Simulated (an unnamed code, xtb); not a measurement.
One start, two levels: AlGaBr2, start arrangement: both ligands on one centre, atom Al1.

```xyz
4

Al    -0.0015    -0.0033    -0.0034
Ga     0.7494     1.5885     1.6720
Br    -0.4841     0.7428    -2.2437
Br    -0.2638    -2.3280     0.5751
```
Charge 0, spin multiplicity 1.

With GFN2-xTB as run in xtb the first stationary point (first-order saddle, 44i cm⁻¹; C2v, probably held by the symmetry of the start) lies 9.70 kcal/mol below the start; after following the imaginary mode down by a further 16.0 kcal/mol, the atoms rearrange to a network that is planar, 4 bonds (1 Al with 3 neighbours, 1 Br with 1 neighbour, 1 Br with 2 neighbours, 1 Ga with 2 neighbours); point group Cs.

Q: What does B3LYP (VWN5)-D3(BJ)/def2-TZVP, restricted (unnamed code) give from the same start?

A: A different structure: the first stationary point (very flat minimum (lowest mode 16 cm⁻¹; its symmetry is not resolved)) lies 10.1 kcal/mol below the start; the network of the start is kept, and the end is planar, 3 bonds (1 Al with 3 neighbours, 2 Br with 1 neighbour, 1 Ga with 1 neighbour), SMILES [Ga][Al]([Br])[Br]; point group C2v.
Bonds (Å): Al1–Ga2 2.781, Al1–Br3 2.308, Al1–Br4 2.308; angles (°): Ga2–Al1–Br3 123.1, Ga2–Al1–Br4 123.1, Br3–Al1–Br4 113.7. B3LYP (VWN5)-D3(BJ): Another start of this set ends 7.79 kcal/mol lower at this level ([Al]1<-[Br][Ga]<-[Br]1; C2v). Bonds are judged by distance (1.2 times the sum of covalent radii, 1.32 for bridging hydrogen, 1.5 where pieces are held stiffly; atoms across a flat four-ring of two O, N, S or halogen bridges, and doubly bridged s-block atoms, are not joined).
